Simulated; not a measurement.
Results of a calculation; reference values are marked as such.
Neutral tennessine, 117 electrons, occupied as [Rn] 5f14 6d10 7p5 6f2 (a chosen configuration; the ground configuration is not known).

Level of theory: Dirac Kohn-Sham, exchange-only PBE, spin-unpolarised, spherical densities, finite nucleus; open shells are shared between the two j in proportion to 2j + 1; Fermi nuclear charge, rms radius 6.13 fm (estimated from 0.836 A^(1/3) + 0.57 fm) (a radial shooting solver on a logarithmic mesh with Libxc functionals).

Energy parts (eV):
| part | energy |
|---|---|
| total | -1456265.69 |
| kinetic | 2198412.73 |
| electron-nucleus | -4141464.10 |
| Hartree | 507540.55 |
| exchange | -20754.87 |

Orbitals (lengths in bohr, moments of r in powers of bohr; <r^-3> diverges for s and p1/2):
| orbital | occ. | eigenvalue (eV) | <r^-3> | <r^4> |
|---|---|---|---|---|
| 1s1/2 | 2 | -216216.1 | - | 4.665e-08 |
| 2s1/2 | 2 | -44954.69 | - | 5.387e-06 |
| 2p1/2 | 2 | -44047.01 | - | 2.684e-06 |
| 2p3/2 | 4 | -30020.26 | 88090 | 9.592e-06 |
| 3s1/2 | 2 | -12190.70 | - | 0.0001971 |
| 3p1/2 | 2 | -11697.29 | - | 0.0001551 |
| 3p3/2 | 4 | -8278.941 | 24490 | 0.0003868 |
| 3d3/2 | 4 | -7458.004 | 4451 | 0.0002301 |
| 3d5/2 | 6 | -6910.220 | 2836 | 0.0002867 |
| 4s1/2 | 2 | -3579.271 | - | 0.003684 |
| 4p1/2 | 2 | -3325.992 | - | 0.003476 |
| 4p3/2 | 4 | -2337.438 | 7336 | 0.007556 |
| 4d3/2 | 4 | -1933.841 | 1316 | 0.007030 |
| 4d5/2 | 6 | -1782.799 | 805.3 | 0.008395 |
| 4f5/2 | 6 | -1255.135 | 222.3 | 0.006617 |
| 4f7/2 | 8 | -1210.049 | 199.3 | 0.007182 |
| 5s1/2 | 2 | -987.9150 | - | 0.05158 |
| 5p1/2 | 2 | -870.1897 | - | 0.05488 |
| 5p3/2 | 4 | -577.7133 | 2167 | 0.1167 |
| 5d3/2 | 4 | -403.7850 | 357.1 | 0.1475 |
| 5d5/2 | 6 | -363.8564 | 213.8 | 0.1768 |
| 6s1/2 | 2 | -216.1360 | - | 0.7926 |
| 6p1/2 | 2 | -170.4529 | - | 0.9890 |
| 5f5/2 | 6 | -155.6160 | 46.54 | 0.3142 |
| 5f7/2 | 8 | -146.4639 | 41.07 | 0.3448 |
| 6p3/2 | 4 | -101.9229 | 480.7 | 2.379 |
| 6d3/2 | 4 | -46.5916 | 59.27 | 5.376 |
| 6d5/2 | 6 | -40.1494 | 33.96 | 6.882 |
| 7s1/2 | 0 | -34.9125 | - | 19.65 |
| 7p1/2 | 1.66667 | -22.6202 | - | 34.06 |
| 7p3/2 | 3.33333 | -12.7390 | 63.75 | 102.6 |
| 7d3/2 | 0 | -3.1548 | 3.590 | 877.7 |
| 7d5/2 | 0 | -2.7723 | 1.994 | 1170 |
| 6f5/2 | 0.857143 | -0.2649 | 0.2207 | 39200 |
| 6f7/2 | 1.14286 | -0.2310 | 0.1345 | 58220 |

The highest occupied level is 6f7/2 at -0.231 eV. The configuration is held as typed, so some empty levels lie below it. The electron density at the nucleus is 5.55e+07 e/bohr^3. The density falls to 0.001 e/bohr^3 at r = 4.80 bohr. Summed over all electrons, <r^2> = 354.2 bohr^2, which gives a Langevin (diamagnetic) susceptibility term of -281 x 10^-6 cm^3/mol.

Run on one thread of a shared host, so times are rough (Intel(R) Xeon(R) Platinum 8375C CPU @ 2.90GHz): 0.3 s of CPU time, 0.3 s wall, 20 iterations on 2440 mesh points.
